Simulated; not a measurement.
Initial-state core-level shifts of the radon ion Rn3+ when its valence configuration changes from [Hg] 6p3. Method: scalar-relativistic Kohn-Sham, PBEsol, spin-polarised, spherical densities, point nucleus; open shells are filled with parallel spins first (spin-orbit coupling, left out, can overturn this in heavy ions); computed with a radial shooting solver on a logarithmic mesh with Libxc functionals. Shifts are changes of the shell-averaged eigenvalues in eV (positive: less bound).

| valence | 2p | 3s | 3p | 5p |
|---|---|---|---|---|
| [Xe] 4f13 5d10 6s2 6p4 | -26.357 | -28.910 | -28.848 | -10.372 |
| [Xe] 4f13 5d9 6s2 6p5 | -34.557 | -36.878 | -36.809 | -16.669 |
| [Xe] 4f13.5 5d10 6s2 6p3.5 | -13.086 | -14.356 | -14.326 | -5.182 |
| [Xe] 4f14 5d9 6s2 6p4 | -8.011 | -7.807 | -7.801 | -6.303 |
| [Xe] 4f14 5d10 6p5 | -3.672 | -3.716 | -3.714 | -3.524 |
| [Xe] 4f12 5d10 6s2 6p5 | -53.457 | -58.611 | -58.478 | -20.783 |
| [Xe] 4f14 5d8 6s2 6p5 | -16.069 | -15.637 | -15.626 | -12.492 |
| [Xe] 4f13 5d8 6s2 6p6 | -42.815 | -44.880 | -44.805 | -22.860 |
| [Xe] 4f12 5d10 6s1 6p6 | -55.173 | -60.355 | -60.220 | -22.420 |

Time and hardware: 10 timed runs behind this took 0.38 to 0.43 s of wall time each (median 0.4 s), on one thread (processor not recorded).
